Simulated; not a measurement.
The nuclear charge of neutral polonium is varied continuously with 84 electrons held in [Hg] 6p4. Method: scalar-relativistic Kohn-Sham, r2SCAN, spin-polarised, spherical densities, finite nucleus; open shells are filled with parallel spins first (spin-orbit coupling, left out, can overturn this in heavy ions); meta-GGA in the generalised Kohn-Sham scheme; Fermi nuclear charge, rms radius 5.5628 fm; computed with a radial shooting solver on a logarithmic mesh with Libxc functionals. By the Hellmann-Feynman theorem dE/dZ = E(electron-nucleus)/Z, the electronic potential at the nucleus (averaged over a nucleus of fixed radius). The scalar-relativistic energy here is not variational (the density holds large components alone), so the two differ by a part that grows with Z.

Z     E (hartree)  E(electron-nucleus)/Z (hartree)  HOMO  e(HOMO) (eV)  <r> HOMO (bohr)
83.8  -22054.8152                         -658.367    6p        -3.300            2.958
83.9  -22121.3926                         -659.620    6p        -4.047            2.901
84    -22188.0986                         -660.874    6p        -4.817            2.849
84.1  -22254.9332                         -662.128    6p        -5.609            2.801
84.2  -22321.8965                         -663.383    6p        -6.422            2.756
84.3  -22388.9886                         -664.639    6p        -7.255            2.714
84.4  -22456.2095                         -665.895    6p        -8.108            2.675
84.5  -22523.5595                         -667.153    6p        -8.979            2.639
84.6  -22591.0385                         -668.411    6p        -9.868            2.604
84.7  -22658.6468                         -669.670    6p       -10.775            2.571
84.8  -22726.3843                         -670.931    6p       -11.699            2.539
84.9  -22794.2513                         -672.192    6p       -12.640            2.509
85    -22862.2478                         -673.454    6p       -13.598            2.480

The central difference of E at Z = 84 is -667.703 hartree, to compare with the third column; the second derivative is -12.9 hartree.

Cost: 13 timed runs behind this took 0.22 to 0.26 s of wall time each (median 0.24 s), on one thread (processor not recorded).
